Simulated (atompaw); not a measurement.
## Pseudopotential generation for sulfur (S): PAW (atompaw), LDA (PW92), scalar-relativistic.

atompaw 4.2.0.5 input, output lines left out:

```
S 16
LDA-PW scalarrelativistic loggrid 1500 logderivrange -4 5 226
3 3 0 0 0 0
3 1 3
0 0 0
c
c
v
c
v
2
1.50 1.20 1.25 0.85
y
-1.4
n
y
-0.9
n
y
0.4
y
1.9
n
custom polynom2 7 10 vanderbiltortho besselshape
3 0 vpsmatchnc
1.50
1.10
1.50
1.40
1.50
1.50
```

What the tests gave:

* Cutoffs needed: 15 Ry and 21 Ry (the cutoffs (Ry, on a coarse ladder) from which the occupation-weighted sum of valence levels, in a spherical-Bessel basis at the reference potential, stays within 10 and 1 mRy of its value at 400 Ry)
* Ghost test: ghost state, extra bound levels that the all-electron valence spectrum of the same l lacks: s at -29.3 eV; a true bound ghost makes a file unfit for plane-wave use (spherical-Bessel basis up to 400 Ry, 20 bohr box)
* Lowest eigenvalue of the overlap operator: 0.01 (s channel)
* Overlap eigenvalues printed by atompaw (projector basis): 0.0187, 0.88, 2.03, 2.57e+03, 2.94e+04, 3.07e+04
* Share of each valence orbital outside the PAW sphere: 3s 54 %, 3p 66 %

Generation and tests took about 1.9 s on one core of a shared server CPU.
